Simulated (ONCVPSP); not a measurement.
# Pt: ONCV pseudisation with PBE, scalar-relativistic reference atom.

platinum, optimised norm-conserving Vanderbilt (ONCV), made with ONCVPSP 4.0.1 (PBE, scalar-relativistic). Core [Kr] 4d10 4f14, reference 5s2 5p6 5d9 6s0.5 6p0.5. Waves: 5s+6s: rc 1.25 bohr, ncon 4, nbas 9, qcut 8.1 1/bohr, 2 projectors; 5p+6p: rc 1.75 bohr, ncon 4, nbas 8, qcut 9.8 1/bohr, 2 projectors; 5d: rc 1.95 bohr, ncon 4, nbas 9, qcut 7.4 1/bohr, 2 projectors, debl 3.7 Ha. Local part: polynomial inside 0.80 bohr (lpopt 1, dvloc0 6 Ha). Core correction: Teter function, fcfact 5.25, rcfact 1.35.

All-electron outer shells of the reference configuration (PBE, scalar-relativistic, ld1.x):

```tsv
shell	level (eV)	outermost node (bohr)	outermost maximum (bohr)
4d	-307.91	0.20	0.42
5s	-102.91	0.49	0.87
4f	-71.15	–	0.38
5p	-57.12	0.53	0.98
5d	-7.20	0.57	1.26
6s	-6.46	1.14	2.35
6p	-1.40	1.36	3.55
```

(1) Estimate the cutoffs (Ha) at which the residual kinetic energy of the hardest occupied pseudo-wave falls to 1 and 0.1 mHa per electron.

(2) Does the potential have ghost states?

Results:

(1) 30 Ha and 67 Ha.

(2) No bound ghost flagged; GHOST(+) flagged for s at 66.8 eV.

Its largest configuration-test error is -2.7 meV (5s2 5p6 5d9 6s0 6p0). 2 of 4 tests not solved or not reliable.

Run time: the ONCVPSP run behind this took 5.3 s (wall time) on one thread (processor not recorded).
